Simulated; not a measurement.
Reactions of CH₆OSeSi, SMILES `C[Se][SiH2]O`.

Program: an electronic-structure code. Geometries: PBE0-D4/def2-TZVP. ΔE: electronic, gas phase. CBS: MP2 limit from def2 TZ/QZ plus the TZ coupled-cluster correction, frozen cores. This one scheme is used for every species. For Br, Ge, Se outer-core shells are correlated without core-valence functions, which leaves a few kJ/mol of doubt a bond. Scalar relativity is left out up to krypton. Each species was taken in one conformer, which may not be the lowest.

Task: Order these by ΔE at CCSD(T)/CBS, lowest first. (Estimate.)
A. `C[Se][SiH2]O` → `CO[SiH2][SeH]`
B. `C[Se][SiH2]O` + `[OH][GeH2][OH]` → `O[SiH2][O][GeH2][OH]` + `C[SeH]`
C. `C[Se][SiH2]O` + ethylene → `C=C[Se][SiH2]O` + CH₄
D. `C[Se][SiH2]O` + `C[SeH]` → `C[Se][SiH2][Se]C` + H₂O
E. `C[Se][SiH2]O` + `ClBCl` → `C[Se]B(Cl)Cl` + silanol
F. `C[Se][SiH2]O` + `CC[SiH](Cl)Cl` → `O[SiH2][SiH](Cl)Cl` + `CC[Se]C`
G. `C[Se][SiH2]O` + HBr → `CBr` + `O[SiH2][SeH]`

Result: B (-15.3 kcal/mol), C (-5.2 kcal/mol), E (-1.2 kcal/mol), G (+1.5 kcal/mol), D (+4.4 kcal/mol), A (+12.0 kcal/mol), F (+28.1 kcal/mol).

Largest T1 diagnostic: 0.012, for `O[SiH2][O][GeH2][OH]`.

Wall times of runs on species here: PBE0-D4/def2-TZVP vibrational analysis (14 runs), 0.8 s to 2.8 min each. They ran on 2 to 4 threads of various AMD EPYC and Arm Neoverse processors (where recorded). Some shared hosts; development build.
